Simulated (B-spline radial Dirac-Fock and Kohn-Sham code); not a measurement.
# Ionisation of each subshell: Cf

System: atomic californium, configuration [Rn] 5f12 (an excited configuration); nuclear rms radius 5.8435 fm (A = 251).

Input file task.json (cfg lists n, l and occupation; rrms is the nuclear radius in fm):

```json
{"items": [{
  "Z": 98,
  "q": 0,
  "cfg": [[1, 0, 2], [2, 0, 2], [2, 1, 6], [3, 0, 2], [3, 1, 6], [3, 2, 10], [4, 0, 2], [4, 1, 6], [4, 2, 10], [4, 3, 14], [5, 0, 2], [5, 1, 6], [5, 2, 10], [5, 3, 12], [6, 0, 2], [6, 1, 6]],
  "A": 251,
  "rrms": 5.8435,
  "do": ["binding"]
}]}
```

Command: `python xray_run.py task.json out`

Level of theory: relaxed Dirac-Fock hole states (ΔSCF) with Breit and QED corrections and a finite nucleus; a B-spline atomic structure program. Correlation energy is missing from these numbers. Energies are counted from the vacuum level. Subshells whose hole state is unreliable or did not converge are left out.

All terms are in eV, carry their sign (relaxation lowers the binding energy) and add up to the binding energy; ⟨r⟩ is the mean radius of the orbital in the initial state.

```tsv
subshell	−ε (Koopmans)	relaxation	Breit	self-energy	vacuum polarisation	binding energy	⟨r⟩ (bohr)
K (1s)	135967.7	-117.71	-600.01	-443.79	122.11	134928.3	0.012
L1 (2s)	26218.2	-73.58	-77.13	-75.96	20.39	26011.9	0.051
L2 (2p1/2)	25314.1	-79.83	-127.79	-9.25	3.04	25100.3	0.041
L3 (2p3/2)	20042.7	-72.46	-64.59	-7.13	-0.57	19897.9	0.052
M1 (3s)	6834.6	-45.62	-15.79	-17.90	4.83	6760.1	0.133
M2 (3p1/2)	6421.9	-47.41	-26.45	-2.70	0.81	6346.1	0.125
M3 (3p3/2)	5175.7	-43.25	-12.52	-1.99	-0.17	5117.8	0.145
M4 (3d3/2)	4535.8	-47.25	-11.47	1.01	-0.20	4477.9	0.125
M5 (3d5/2)	4294.3	-45.87	-7.64	0.41	-0.18	4241.0	0.130
N1 (4s)	1845.7	-25.71	-3.86	-4.91	1.34	1812.6	0.289
N2 (4p1/2)	1654.6	-25.96	-6.52	-0.68	0.22	1621.7	0.286
N3 (4p3/2)	1315.5	-23.73	-2.68	-0.50	-0.05	1288.6	0.323
N4 (4d3/2)	1013.8	-24.16	-2.12	0.27	-0.06	987.8	0.317
N5 (4d5/2)	952.5	-23.50	-1.17	0.12	-0.05	927.9	0.328
O1 (5s)	429.8	-14.45	-0.99	-1.31	0.35	413.4	0.594
O2 (5p1/2)	350.2	-14.12	-1.57	-0.17	0.06	334.4	0.614
O3 (5p3/2)	264.6	-12.41	-0.59	-0.12	-0.01	251.5	0.692
O4 (5d3/2)	145.9	-11.47	-0.37	0.05	-0.01	134.1	0.764
O5 (5d5/2)	132.2	-10.49	-0.17	0.02	-0.01	121.5	0.792
P1 (6s)	60.13	-5.35	-0.23	-0.27	0.07	54.35	1.347
P2 (6p1/2)	35.12	-4.60	-0.29	-0.04	0.01	30.21	1.501
P3 (6p3/2)	21.46	-3.30	-0.11	-0.02	0.00	18.02	1.809
```

For the deepest level, K (1s), the Breit terms make up -0.445 % of the binding energy, QED -0.238 % and orbital relaxation -0.087 %.

Spin-orbit splittings: 2p 5202.4 eV, 3p 1228.3 eV, 3d 236.9 eV, 4p 333.1 eV, 4d 59.81 eV, 5p 82.89 eV, 5d 12.54 eV.

Values without a named source are computed, but for edge energies of neutral atoms, which are taken from tables.
